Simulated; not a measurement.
Values are calculated unless marked as measured or tabulated.
All-electron atom: V3+ in [Ne] 3s2 3p5 3d2 4p1 (not the ground configuration).

Level of theory: scalar-relativistic Kohn-Sham, PBE, spin-unpolarised, spherical densities, point nucleus (a radial shooting solver on a logarithmic mesh with Libxc functionals).

Energy parts (hartree):
total: -944.98489
kinetic: 953.85874
electron-nucleus: -2217.46453
Hartree: 362.30713
exchange-correlation: -43.68623

Orbitals (lengths in bohr, moments of r in powers of bohr; r(90%) holds 90 % of the orbital's charge):
1s: occ. 2; eigenvalue (hartree) -198.9369; <r^4> 0.00009068; r(90%) 0.119
2s: occ. 2; eigenvalue (hartree) -23.89274; <r^4> 0.02207; r(90%) 0.478
2p: occ. 6; eigenvalue (hartree) -20.24247; <r^4> 0.01750; r(90%) 0.450
3s: occ. 2; eigenvalue (hartree) -4.16391; <r^4> 1.509; r(90%) 1.37
3p: occ. 5; eigenvalue (hartree) -3.17812; <r^4> 2.020; r(90%) 1.48
3d: occ. 2; eigenvalue (hartree) -1.66540; <r^4> 4.425; r(90%) 1.79
4p: occ. 1; eigenvalue (hartree) -0.91255; <r^4> 102.0; r(90%) 3.94

The highest occupied level is 4p at -24.832 eV. The density falls to 0.001 e/bohr^3 at r = 3.80 bohr.

The run behind this needed 0.08 s of wall time on one thread (processor not recorded).
